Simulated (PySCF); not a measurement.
Work out the structure from these simulated measurements.

Formula: C4H12N2Si.

* NMR, other nuclei: isotropic shieldings of nuclei other than C and H, by class: 145 (1 N), 199 (1 N), 409 (1 Si) ppm [GIAO PBE0/pcSseg-1]
* 13C NMR: chemical shifts (computed TMS as zero) by class: 146.4 (1 C), 85.6 (1 C), 55.4 (1 C), 11.9 (1 C) ppm [GIAO PBE0/pcSseg-1]
* Polarisability: 93.3 au [wB97X-D/def2-SVPD]
* Triplet: lowest triplet excitation (Tamm–Dancoff): 4.15 eV [TDA wB97X-D/def2-SVPD]
* Rotational structure: rotational constants A, B, C: 2.692, 1.557, 1.111 GHz [GFN2-xTB]
* Dipole: 1.25 D [wB97X-D/def2-SVPD]
* UV, first state: lowest singlet excitation: 5.57 eV (223 nm, f = 0.042) [TDDFT wB97X-D/def2-SVPD]
* UV, strongest line: among the 8 lowest singlet transitions: S2 at 6.15 eV (202 nm, f = 0.234) [TDDFT wB97X-D/def2-SVPD]

Gas-phase values; electronic properties from PySCF, density fitting. Levels stand in brackets. The structure is a single GFN2-xTB conformer in the gas phase; no vibrational or solvent corrections. Each NMR value is the plain mean over a class of atoms that symmetry, rotation or inversion makes alike.

Q: Give a SMILES that accounts for the data.

A: Numbering: `[CH2:1]=[CH:2][N:3]([CH2:4][CH3:5])[NH:6][SiH3:7]`. Its formula, C4H12N2Si, gives 1 degree of unsaturation: 0 rings and 1 π bond in the structure found. 4 carbons fall into 4 classes; from least to most shielded: vinylic carbon bearing nitrogen [C2] (146.4 ppm), terminal =CH2 carbon [C1] (85.6 ppm), sp3 carbon bound to nitrogen [C4] (55.4 ppm), methyl carbon [C5] (11.9 ppm). The other shieldings belong to: 145 ppm, hydrazine nitrogen [N3]; 199 ppm, hydrazine nitrogen [N6]; 409 ppm, SiH3 silicon [Si7]. The optimised geometry has point group C1 and is an asymmetric top. Structure: `C=CN(N[SiH3])CC`. Computed isomers that give other values at the same levels: `CC(C)/C=N\N[SiH3]` (13C chemical shifts (computed TMS as zero) by class: 146.1 (1 C), 24.3 (1 C), 21.9 (2 C) ppm); `CN1CCCN1[SiH3]` (13C chemical shifts (computed TMS as zero) by class: 57.6 (1 C), 45.0 (1 C), 43.0 (1 C), 28.4 (1 C) ppm); `C[Si](N)(N)C1CC1` (13C chemical shifts (computed TMS as zero) by class: 2.3 (2 C), 1.8 (1 C), 1.4 (1 C) ppm). The assignments are read from this structure; whether some other isomer fits the data as well wasn't checked.

The values belong to the conformer `[CH2:1]=[CH:2][N:3]([CH2:4][CH3:5])[NH:6][SiH3:7]`: C1–C2–N3–C4 -157°, C2–N3–C4–C5 74°, C2–N3–N6–Si7 97°.

Wall-clock times with 19 atoms in the input: TDDFT wB97X-D/def2-SVPD, 45 s; PBE0/pcSseg-1 NMR shielding (4 runs), 33 s to 1.9 min each. They ran on one thread of various Arm Neoverse processors (where recorded). The times give a sense of scale, and aren't a controlled comparison. Some hosts were shared with other jobs, which can slow a run.
